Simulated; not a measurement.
Q: The mean radii <r> (bohr) of the occupied orbitals of an atom or ion are listed with their occupations. Method: Dirac Kohn-Sham, PBE, spin-unpolarised, spherical densities, finite nucleus; Fermi nuclear charge, rms radius of each element as measured or else 0.836 A^(1/3) + 0.57 fm; computed with a radial shooting solver on a logarithmic mesh with Libxc functionals.

orbital      occ.      <r>
1s1/2           2  0.01434
2s1/2           2  0.05946
2p1/2           2  0.04833
2p3/2           4  0.05815
3s1/2           2   0.1547
3p1/2           2   0.1455
3p3/2           4   0.1632
3d3/2           4   0.1410
3d5/2           6   0.1463
4s1/2           2   0.3376
4p1/2           2   0.3365
4p3/2           4   0.3724
4d3/2           4   0.3710
4d5/2           6   0.3819
4f5/2           6   0.3761
4f7/2           8   0.3817
5s1/2           2   0.7152
5p1/2           2   0.7480
5p3/2           4   0.8281
5d3/2           4   0.9449
5d5/2           6   0.9745
6s1/2           2    1.600
6p1/2           2    1.799
6p3/2           4    2.028
7s1/2           2    4.169
7p1/2    0.333333    5.273
7p3/2    0.666667    5.981

Name the element and its charge. Open shells, if any, are shared by 2j + 1.

A: Z = 89, actinium, charge 0: Ac in [Rn] 7s2 7p1. The 1s radius gives Z: for a bare nucleus <r> = (2 gamma + 1)/(2Z) with gamma = sqrt(1 - (Z/c)^2), 0.01416 bohr for Z = 89, and screening makes it slightly larger (0.01434 here). The occupations add up to 89, and the charge is Z minus that.

Time and hardware: the run behind this took 0.17 s on one thread (processor not recorded).
